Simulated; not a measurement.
All-electron atom: the lawrencium ion Lr67+ in [Kr].

Method: scalar-relativistic Kohn-Sham, PBE, spin-unpolarised, spherical densities, point nucleus; computed with a radial shooting solver on a logarithmic mesh with Libxc functionals.

Energy parts (hartree):
part                       energy
total                 -33603.4595
kinetic                43058.6400
electron-nucleus      -81601.8166
Hartree                 5346.6998
exchange-correlation    -406.9827

Orbitals (lengths in bohr, moments of r in powers of bohr; r(max) is where P^2 peaks):
orbital  occ.  eigenvalue (hartree)  <1/r>    r(max)
1s          2             -5829.081  154.8  0.006451
2s          2             -1265.954  36.51   0.04000
2p          6             -1031.767  28.02   0.03564
3s          2             -439.7567  13.43    0.1137
3p          6             -375.6172  11.11    0.1194
3d         10             -332.0906  10.15   0.09782
4s          2             -210.8364  6.451    0.2411
4p          6             -187.2279  5.594    0.2584
4d          0             -169.8828  5.172    0.2535
5s          0             -123.1433  3.746    0.4270

The highest occupied level is 4p at -5094.7 eV. The density falls to 0.001 e/bohr^3 at r = 0.70 bohr.

Run time: the run behind this needed 0.11 s of wall time on one thread (processor not recorded).
